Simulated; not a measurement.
Stretching the Al1–H2 bond in AlH2I (SMILES [AlH2][I]) (multiplicity 1 held, fragments rigid). Energies count from the point at 1.571 Å.
Geometry at that point (charge 0, multiplicity 1):
```xyz
4

Al    -1.029    -1.593     0.268
H     -0.519    -2.624     1.337
H     -2.327    -1.781    -0.598
I      0.306     0.474    -0.080
```

R- and RO- levels are restricted; in cc, def2 and unpolarised 6-31G sets they are followed outwards from rest. Active spaces are followed from a long bond inwards. Levels need not reach the same state.

Correlated levels freeze the cores. Filled d and f shells under p-block atoms count as core.

Run with an electronic-structure code.  In def2 rows elements past Kr take small-core potentials, without spin–orbit coupling.

R-PBE/def2-TZVPP gives 4.568 eV for the energy at R = 5.026 Å.

Task: How do the other levels lie against it? Give each less PBE: R-r2SCAN/def2-TZVPP, R-wB97X-V/def2-TZVPP, R-MP2/def2-TZVPP, R-CCSD(T)/def2-TZVPP, SC-NEVPT2 on CASSCF(2,2)/def2-TZVPP, FIC-MRCISD+Q on CASSCF(2,2)/def2-TZVPP.

Result: R-r2SCAN/def2-TZVPP 0.400; R-wB97X-V/def2-TZVPP 1.719; R-MP2/def2-TZVPP 0.486; R-CCSD(T)/def2-TZVPP -1.272; SC-NEVPT2 on CASSCF(2,2)/def2-TZVPP -1.032; FIC-MRCISD+Q on CASSCF(2,2)/def2-TZVPP -0.856 eV. 3 of 6 lie above PBE; the widest gap is to R-wB97X-V/def2-TZVPP. With the bond this far broken, restricted coupled cluster fails: the R-CCSD(T) value, below both multireference levels, reflects that failure of the method and is not the bond's true energy.

Doubts at one or more of the structures used: a restricted determinant that unrestricted orbitals would lower (R-PBE/def2-TZVPP, R-r2SCAN/def2-TZVPP, R-wB97X-V/def2-TZVPP, R-MP2/def2-TZVPP, R-CCSD(T)/def2-TZVPP); other coupled-cluster roots lie near (R-CCSD(T)/def2-TZVPP); T1 above 0.05 (R-CCSD(T)/def2-TZVPP).
